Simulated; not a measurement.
Reactions of CH₉NOSi₂, SMILES `C[Si](N)(O)[SiH3]`.

Computed with an electronic-structure code on PBE0-D4/def2-TZVP structures; ΔE is electronic, products minus reactants. CCSD(T)/CBS is the MP2 limit (def2-TZVPP, def2-QZVPP) plus CCSD(T) − MP2 in def2-TZVPP, frozen cores. This one scheme is used for every species. Double bonds are as drawn, so ΔE can hold a change between cis and trans. For Ge outer-core shells are correlated without core-valence functions, which leaves a few kJ/mol of doubt a bond. Scalar relativity is left out up to krypton. One conformer a species, not always the lowest.

Q: Order these by ΔE at CCSD(T)/CBS, lowest first. (Best estimate.)
A. `C[Si](N)(O)[SiH3]` + `CO[Si](F)(Cl)Cl` → `C[Si](O)([SiH3])Cl` + `CO[Si](N)(F)Cl`
B. `C[Si](N)(O)[SiH3]` + `[AlH2][SH]` → `[AlH2][S][SiH3]` + `C[SiH](N)O`
C. `C[Si](N)(O)[SiH3]` + `[NH2][AlH][CH2][SiH3]` → `[NH2][Al]([SiH3])[CH2][SiH3]` + `C[SiH](N)O`
D. `C[Si](N)(O)[SiH3]` + `B1CN1` → `[SiH3]N1BC1` + `C[SiH](N)O`
E. `C[Si](N)(O)[SiH3]` + `N/C=C\F` → `C[SiH](O)[SiH3]` + `N/C=C(\N)F`
F. `C[Si](N)(O)[SiH3]` + `OBO` → `OB(O)[SiH3]` + `C[SiH](N)O`
G. `C[Si](N)(O)[SiH3]` + `[OH][GeH]([F])[F]` → `[F][GeH]([F])[O][SiH3]` + `C[SiH](N)O`

A: G (-105.7 kJ/mol), D (-79.2 kJ/mol), B (-68.9 kJ/mol), A (-27.6 kJ/mol), C (-17.3 kJ/mol), F (+28.7 kJ/mol), E (+111.9 kJ/mol).

Largest T1 diagnostic: 0.014, for `OB(O)[SiH3]`.

Wall-clock times of runs on species here (5 to 15 atoms): PBE0-D4/def2-TZVPP single point (18 runs), 1.1 to 4.9 s each on 2 to 4 threads, plus one NVIDIA H100 GPU for 2 of the runs; PBE0-D4/def2-TZVP vibrational analysis (13 runs), 29 s to 3.6 min each on 2 to 4 threads. They ran on various AMD EPYC, Arm Neoverse and Intel Xeon processors (where recorded). Some hosts and some GPUs were shared, so the times are rough. The program was a development build.
